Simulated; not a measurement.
All-electron atom: neutral beryllium in [He] 2p2 (not the ground configuration). Method: Dirac Kohn-Sham, exchange-only LDA, spin-unpolarised, spherical densities, finite nucleus; open shells fill j = l - 1/2 first; Fermi nuclear charge, rms radius 2.519 fm; computed with a radial shooting solver on a logarithmic mesh with Libxc functionals.

Radial electron density D(r) = 4 pi r^2 rho(r):

```
   r/bohr * D(r) (the largest magnitude, 3.81, reaches the edge; | marks zero)
  0.01742 | *
  0.01933 | *
  0.02162 | *
  0.02418 |  *
  0.02684 |   *
  0.03002 |   *
  0.03331 |    *
  0.03725 |     *
  0.04134 |      *
  0.04623 |        *
  0.05171 |          *
  0.05738 |            *
  0.06418 |              *
  0.07122 |                 *
  0.07966 |                    *
   0.0891 |                       *
  0.09886 |                          *
   0.1106 |                              *
   0.1227 |                                  *
   0.1372 |                                      *
   0.1535 |                                          *
   0.1703 |                                             *
   0.1905 |                                                 *
   0.2114 |                                                   *
   0.2364 |                                                     *
   0.2624 |                                                      *
   0.2935 |                                                      *
   0.3282 |                                                    *
   0.3642 |                                                 *
   0.4074 |                                             *
    0.452 |                                        *
   0.5056 |                                   *
   0.5655 |                             *
   0.6275 |                       *
   0.7018 |                  *
   0.7788 |              *
   0.8711 |          *
   0.9665 |        *
    1.081 |       *
    1.209 |      *
    1.342 |      *
    1.501 |      *
    1.665 |       *
    1.863 |       *
    2.083 |       *
    2.312 |       *
    2.586 |       *
    2.869 |      *
    3.209 |      *
    3.589 |     *
    3.983 |    *
    4.455 |   *
    4.943 |  *
    5.529 | *
    6.135 |*
    6.862 |*
    7.675 *
    8.516 *
    9.525 *
    10.57 *
    11.82 *
```

D(r) has 2 maxima, at r = 0.269, 2.19 bohr, and minima at 1.30 bohr, inside which lie 2.18 electrons.

The run behind this took 0.05 s (wall time) on one thread (processor not recorded).
